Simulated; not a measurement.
Fractional charge and spin in the 6s shell of berkelium: the spin-up occupation runs from 0 to 1 and the spin-down occupation from 0 to 1; the fullest corner is Bk3+, [Xe] 4f14 5d10 5f(up 4, down 4) 6p6 6s(up 1, down 1). Calculated with a radial shooting solver on a logarithmic mesh with Libxc functionals: scalar-relativistic Kohn-Sham, PBEsol, spin-polarised, spherical densities, finite nucleus; Fermi nuclear charge, rms radius of each element as measured or else 0.836 A^(1/3) + 0.57 fm. Energy (eV) minus the two flat planes that join the four corners (they meet along the diagonal where the two added fractions sum to one electron); zero is where a piecewise linear energy would lie.

down \ up,0,0.25,0.5,0.75,1
0,0.000,-1.403,-1.866,-1.395,0.000
0.25,-1.403,-1.814,-1.293,0.151,-1.342
0.5,-1.866,-1.293,0.202,-1.243,-1.783
0.75,-1.395,0.151,-1.243,-1.734,-1.332
1,0.000,-1.342,-1.783,-1.332,0.000

Corners above the fullest one (they belong to Bk4+ and the next ion): (up 1, down 0) 89.336 eV, (up 0, down 1) 89.336 eV, (up 0, down 0) 194.08 eV. With half an added electron in each spin the energy lies 0.202 eV from the planes, and with half an added electron in spin up alone -1.866 eV. The planes are only a guide here: the flat-plane condition holds for ground states with one frontier orbital, while this shell lies below other occupied shells, so the corners above the fullest one are inner-hole states and not the ground states of those ions.

Cost: 15 timed runs behind this took 0.42 to 5.6 s of wall time each (median 0.43 s), on one thread (processor not recorded).
